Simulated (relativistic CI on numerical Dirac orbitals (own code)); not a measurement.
## Calculated levels, Po²⁷⁺

Calculated at this level of theory: Dirac-Coulomb-Breit CI, orbitals from a KLI potential per configuration, model QED (radiative potential, 1s self-energy scaled to tabulated hydrogen-like ionisation energies), unscaled Slater integrals (own radial code, finite nucleus).

Configuration list (outside the closed core [Ar] 3d10): 4s2 4p6 4d10 4f11, 4s2 4p6 4d10 4f10 5s, 4s2 4p6 4d10 4f9 5s2, 4s2 4p6 4d9 4f12, 4s2 4p6 4d10 4f10 5p, 4s2 4p6 4d10 4f9 5s 5p, 4s2 4p6 4d8 4f13, 4s2 4p6 4d10 4f9 5p2, 4s2 4p6 4d10 4f10 5d, 4s2 4p5 4d10 4f12, 4s2 4p6 4d9 4f10 5s2, 4s2 4p6 4d9 4f11 5s, 4s2 4p6 4d10 4f10 6s, 4s 4p6 4d10 4f12, 4s2 4p4 4d10 4f13, 4s2 4p5 4d9 4f13, 4p6 4d10 4f13, 4s 4p6 4d9 4f13, 4s 4p6 4d10 4f11 5s, 4s 4p5 4d10 4f13. Levels of other configurations are missing.

| No. | Configuration | Term | J | E (cm⁻¹) | % | Next component (%) | Landé g |
| --- | --- | --- | --- | --- | --- | --- | --- |
| 41 | 4s2 4p6 4d10 4f11 | 2F° | 7/2 | 299087 | 91 | 7 2G° | 1.127 |
| 42 | 4f10(5I) 5s | 6I | 17/2 | 836062 | 76 | 21 4K | 1.260 |
| 43 | 4f10(5I) 5s | 4I | 15/2 | 853520 | 40 | 32 6I | 1.169 |
| 44 | 4f10(3G) 5s | 4G | 11/2 | 880798 | 41 | 33 6F | 1.289 |
| 45 | 4f10(5I) 5s | 6I | 15/2 | 885355 | 57 | 30 4I | 1.199 |
| 46 | 4f10(5I) 5s | 6I | 13/2 | 886286 | 65 | 16 4H | 1.160 |
| 47 | 4f10(3G) 5s | 2G | 9/2 | 891415 | 22 | 18 4G | 1.090 |
| 48 | 4f10(3P) 5s | 4P | 5/2 | 892181 | 27 | 23 4D | 1.469 |
| 49 | 4f10(1D) 5s | 2D | 3/2 | 898526 | 29 | 22 4D | 1.038 |
| 50 | 4f10(5I) 5s | 6I | 11/2 | 898960 | 44 | 16 4H | 1.083 |
| 51 | 4f10(5I) 5s | 4I | 13/2 | 900848 | 43 | 25 4H | 1.176 |
| 52 | 4f10(5F) 5s | 6F | 9/2 | 907569 | 47 | 33 4F | 1.315 |
| 53 | 4f10(5I) 5s | 6I | 7/2 | 912825 | 34 | 31 4H | 0.726 |
| 54 | 4f10(3K) 5s | 4K | 17/2 | 914071 | 40 | 20 6I | 1.148 |
| 55 | 4f10(3F) 5s | 4F | 9/2 | 916962 | 27 | 23 6I | 1.110 |
| 56 | 4f10(5F) 5s | 6F | 7/2 | 919051 | 43 | 25 4F | 1.214 |
| 57 | 4f10(5F) 5s | 6F | 11/2 | 921614 | 34 | 20 2H | 1.198 |
| 58 | 4f10(5I) 5s | 4I | 15/2 | 922754 | 23 | 22 2L | 1.043 |
| 59 | 4f10(5G) 5s | 6G | 13/2 | 923299 | 55 | 24 4I | 1.264 |
| 60 | 4f10(5S) 5s | 6S | 5/2 | 923834 | 44 | 19 6F | 1.620 |
| 61 | 4s2 4p6 4d10 4f10 5s | 4F | 9/2 | 926263 | 25 | 17 6I | 1.061 |
| 62 | 4f10(3G) 5s | 4G | 9/2 | 931667 | 19 | 17 2G | 1.168 |
| 63 | 4f10(5G) 5s | 6G | 7/2 | 931802 | 17 | 17 4G | 1.153 |
| 64 | 4f10(5F) 5s | 6F | 1/2 | 932700 | 46 | 45 4D | -0.167 |
| 65 | 4f10(5G) 5s | 6G | 11/2 | 934604 | 51 | 24 4I | 1.209 |
| 66 | 4f10(5F) 5s | 6F | 3/2 | 936728 | 27 | 18 4D | 1.193 |
| 67 | 4f10(3L) 5s | 4L | 19/2 | 936770 | 84 | 15 4M | 1.139 |
| 68 | 4f10(5G) 5s | 4G | 11/2 | 939352 | 42 | 22 6I | 1.210 |
| 69 | 4f10(5F) 5s | 4F | 7/2 | 939701 | 40 | 15 4D | 1.178 |
| 70 | 4f10(5F) 5s | 4F | 5/2 | 942063 | 32 | 29 6F | 1.183 |

Energies count from the lowest computed level; ° marks odd parity. Percentages are summed over parent terms; the parents shown are those of the largest component, closed shells are left out there.

The mean weight of the leading LS term, summed over parents, in these 30 levels is 42 %, and that of the leading jj configuration (from the same eigenvectors) 70 %, so the LS labels are nominal.

At this charge energies of transitions that change n are usually good to better than 1 %, and those within a shell (Δn = 0) to a few per cent. Terms inside the open d or f shell come out too wide with unscaled integrals, by 10 to 20 % near the neutral atom and by less at high charge.

LS names give the leading component of a level, which can be under half, so a name can repeat, a term be missing and a line seem to break the LS rules.

The run behind this needed 16 s on one thread (processor not recorded).
